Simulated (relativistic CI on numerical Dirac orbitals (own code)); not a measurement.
# Line list: Electric-dipole lines, Hf32+

Computed by Dirac-Coulomb-Breit CI, separate exchange-only KLI orbitals for each configuration, a model potential for QED, unscaled Slater integrals (own radial code, finite nucleus).

CI space (outside the closed core [Ar] 3d10): 4s²4p⁶4d⁴, 4s²4p⁵4d⁵, 4s²4p⁶4d³4f, 4s4p⁶4d⁵, 4s²4p⁵4d⁴4f, 4s4p⁶4d⁴4f, 4s²4p⁶4d³5s, 4s²4p⁶4d²4f5s, 4s²4p⁶4d³5p, 4s²4p⁶4d³5d, 4s²4p⁵4d⁴5s, 4s²4p⁶4d³5f, 4p⁶4d⁵4f, 4s²4p⁶4d²5s5p, 4s4p⁶4d³4f5s, 4s²4p⁶4d³6s, 4s²4p⁶4d³6p, 4p⁶4d⁵5p, 4p⁶4d⁶, 4p⁵4d⁷, 4p⁵4d⁶4f, 4s²4p⁶4d²5s², 4s²4p⁶4d4f5s², 4s²4p⁵4d²4f5s², 4s4p⁶4d²4f5s². Double excitations out of closed p, d and f shells are left out; levels of such configurations are missing from the list, as are those of other unlisted configurations, and high levels can miss mixing partners. These lack a partner that the ground configuration has and come out too high: 4s²4p⁵4d⁴5s.

| λ vac (Å) | Lower | Upper | A (s⁻¹) | gf | Branching (%) |
| --- | --- | --- | --- | --- | --- |
| 47.668 | 4s²4p⁶4d⁴ ³F4 [4] | 4s²4p⁵4d⁵ ³D°3 [381] | 1.93e+12 | 4.59e+00 | 49.1 |
| 47.944 | 4s²4p⁶4d⁴ ⁵D3 [5] | 4s²4p⁵4d⁵ ³D°3 [381] | 9.63e+11 | 2.32e+00 | 24.6 |
| 48.629 | 4s²4p⁶4d⁴ ⁵D2 [3] | 4s²4p⁵4d⁵ ⁵P°2 [374] | 1.18e+12 | 2.10e+00 | 32.8 |
| 48.932 | 4s²4p⁶4d⁴ ⁵D3 [5] | 4s²4p⁵4d⁵ ⁵P°2 [374] | 1.09e+12 | 1.96e+00 | 30.3 |
| 49.128 | 4s²4p⁶4d⁴ ⁵D4 [7] | 4s²4p⁵4d⁵ ³H°5 [385] | 8.94e+11 | 3.56e+00 | 30.7 |
| 49.326 | 4s²4p⁶4d⁴ ³H5 [10] | 4s²4p⁵4d⁵ ³H°6 [388] | 5.34e+11 | 2.53e+00 | 17.4 |
| 49.396 | 4s²4p⁶4d⁴ ⁵D3 [9] | 4s²4p⁵4d⁵ ³G°4 [384] | 7.68e+11 | 2.53e+00 | 25.4 |
| 49.396 | 4s²4p⁶4d⁴ ⁵D4 [7] | 4s²4p⁵4d⁵ ³G°3 [383] | 1.09e+12 | 2.80e+00 | 32.4 |
| 49.507 | 4s²4p⁶4d⁴ ³G4 [13] | 4s²4p⁵4d⁵ ³G°4 [394] | 1.31e+12 | 4.35e+00 | 49.0 |
| 49.576 | 4s²4p⁶4d⁴ ³H6 [11] | 4s²4p⁵4d⁵ ³H°6 [388] | 2.46e+12 | 1.18e+01 | 80.4 |
| 49.614 | 4s²4p⁶4d⁴ ³H5 [10] | 4s²4p⁵4d⁵ ³H°5 [385] | 1.29e+12 | 5.23e+00 | 44.3 |
| 49.739 | 4s²4p⁶4d⁴ ³H5 [10] | 4s²4p⁵4d⁵ ³G°4 [384] | 1.25e+12 | 4.16e+00 | 41.2 |
| 51.569 | 4s²4p⁶4d⁴ ³G5 [21] | 4s²4p⁵4d⁵ ³H°6 [397] | 1.68e+12 | 8.73e+00 | 68.5 |
| 52.846 | 4s²4p⁶4d⁴ ³H6 [11] | 4s²4p⁶4d³4f ¹K°7 [360] | 7.90e+11 | 4.96e+00 | 60.3 |
| 52.917 | 4s²4p⁶4d⁴ ⁵D4 [7] | 4s²4p⁶4d³4f ³G°4 [344] | 7.25e+11 | 2.74e+00 | 44.9 |
| 52.961 | 4s²4p⁶4d⁴ ⁵D2 [3] | 4s²4p⁶4d³4f ¹F°3 [313] | 8.89e+11 | 2.62e+00 | 48.4 |
| 53.005 | 4s²4p⁶4d⁴ ⁵D3 [9] | 4s²4p⁶4d³4f ³H°4 [347] | 1.29e+12 | 4.89e+00 | 48.2 |
| 53.012 | 4s²4p⁶4d⁴ ⁵D4 [7] | 4s²4p⁶4d³4f ³I°5 [342] | 4.77e+11 | 2.21e+00 | 35.8 |
| 53.056 | 4s²4p⁶4d⁴ ³F4 [4] | 4s²4p⁶4d³4f ¹G°4 [311] | 5.07e+11 | 1.93e+00 | 30.7 |
| 53.137 | 4s²4p⁶4d⁴ ⁵D3 [5] | 4s²4p⁶4d³4f ³G°4 [317] | 1.69e+12 | 6.45e+00 | 78.9 |
| 53.203 | 4s²4p⁶4d⁴ ⁵D2 [8] | 4s²4p⁶4d³4f ³D°3 [341] | 1.20e+12 | 3.56e+00 | 49.8 |
| 53.243 | 4s²4p⁶4d⁴ ⁵D2 [3] | 4s²4p⁶4d³4f ³D°3 [307] | 7.98e+11 | 2.38e+00 | 52.7 |
| 53.312 | 4s²4p⁶4d⁴ ³H5 [10] | 4s²4p⁶4d³4f ³H°6 [350] | 4.04e+11 | 2.24e+00 | 37.8 |
| 53.320 | 4s²4p⁶4d⁴ ⁵D3 [5] | 4s²4p⁶4d³4f ¹F°3 [313] | 6.47e+11 | 1.93e+00 | 35.2 |
| 53.337 | 4s²4p⁶4d⁴ ³P0 [1] | 4s²4p⁶4d³4f ³P°1 [228] | 1.61e+12 | 2.06e+00 | 88.9 |
| 53.374 | 4s²4p⁶4d⁴ ³F4 [4] | 4s²4p⁶4d³4f ³G°5 [306] | 2.40e+12 | 1.13e+01 | 97.6 |
| 53.398 | 4s²4p⁶4d⁴ ⁵D3 [5] | 4s²4p⁶4d³4f ¹G°4 [311] | 7.47e+11 | 2.87e+00 | 45.2 |
| 53.426 | 4s²4p⁶4d⁴ ³F3 [14] | 4s²4p⁶4d³4f ³G°4 [358] | 1.26e+12 | 4.85e+00 | 56.6 |
| 53.434 | 4s²4p⁶4d⁴ ⁵D1 [2] | 4s²4p⁶4d³4f ³P°2 [288] | 1.49e+12 | 3.19e+00 | 62.5 |
| 53.455 | 4s²4p⁶4d⁴ ³H5 [10] | 4s²4p⁶4d³4f ³I°6 [346] | 1.89e+12 | 1.05e+01 | 76.8 |
| 53.456 | 4s²4p⁶4d⁴ ⁵D4 [7] | 4s²4p⁶4d³4f ³G°5 [338] | 1.08e+12 | 5.08e+00 | 49.3 |
| 53.615 | 4s²4p⁶4d⁴ ³H6 [11] | 4s²4p⁶4d³4f ³I°7 [349] | 2.00e+12 | 1.29e+01 | 92.8 |
| 53.689 | 4s²4p⁶4d⁴ ⁵D1 [2] | 4s²4p⁶4d³4f ³D°1 [282] | 1.95e+12 | 2.53e+00 | 92.4 |
| 53.747 | 4s²4p⁶4d⁴ ³H6 [11] | 4s²4p⁶4d³4f ³I°6 [346] | 5.04e+11 | 2.84e+00 | 20.5 |
| 53.828 | 4s²4p⁶4d⁴ ⁵D2 [3] | 4s²4p⁶4d³4f ³F°2 [300] | 7.35e+11 | 1.60e+00 | 49.8 |
| 53.828 | 4s²4p⁶4d⁴ ³G4 [13] | 4s²4p⁶4d³4f ³H°5 [354] | 1.65e+12 | 7.90e+00 | 65.0 |
| 53.868 | 4s²4p⁶4d⁴ ⁵D4 [7] | 4s²4p⁶4d³4f ³F°4 [332] | 8.74e+11 | 3.42e+00 | 59.3 |
| 53.919 | 4s²4p⁶4d⁴ ³F4 [4] | 4s²4p⁶4d³4f ³G°4 [298] | 8.09e+11 | 3.17e+00 | 87.9 |
| 53.962 | 4s²4p⁶4d⁴ ⁵D2 [3] | 4s²4p⁶4d³4f ³D°1 [295] | 2.02e+12 | 2.65e+00 | 90.3 |
| 53.997 | 4s²4p⁶4d⁴ ³F4 [4] | 4s²4p⁶4d³4f ³G°3 [294] | 8.12e+11 | 2.48e+00 | 36.8 |
| 54.032 | 4s²4p⁶4d⁴ ³H5 [10] | 4s²4p⁶4d³4f ³G°5 [338] | 7.02e+11 | 3.38e+00 | 32.1 |
| 54.046 | 4s²4p⁶4d⁴ ⁵D2 [8] | 4s²4p⁶4d³4f ³D°1 [331] | 2.21e+12 | 2.90e+00 | 79.7 |
| 54.096 | 4s²4p⁶4d⁴ ³F4 [4] | 4s²4p⁶4d³4f ³G°4 [292] | 1.51e+12 | 5.96e+00 | 93.7 |
| 54.192 | 4s²4p⁶4d⁴ ⁵D3 [9] | 4s²4p⁶4d³4f ⁵D°3 [330] | 7.40e+11 | 2.28e+00 | 53.3 |
| 54.352 | 4s²4p⁶4d⁴ ⁵D3 [5] | 4s²4p⁶4d³4f ³G°3 [294] | 8.44e+11 | 2.62e+00 | 38.2 |

Terms are leading LS components. Brackets give the number of a level in order of energy, since labels repeat. The list gives strong lines, with weight on those to low levels, without lines whose two gauges differ by over a factor of 2.5, among the lowest 400 of 8791 levels, so that lines to higher ones, which can be the strongest, are missing. Levels whose partners in the same complex of configurations lie outside the list can be far off, and so can their lines. Rates are taken at the computed energies, electric ones in the length gauge.

At this charge energies of transitions that change n are usually good to better than 1 %, and those within a shell (Δn = 0) to a few per cent. Terms inside the open d or f shell come out 10 to 20 % too wide with unscaled integrals.

LS names give the leading component of a level, which can be under half, so a name can repeat, a term be missing and a line seem to break the LS rules.

The calculation behind this needed 11 s on one thread of Arm Neoverse V2. The host was shared, so the time is rough.
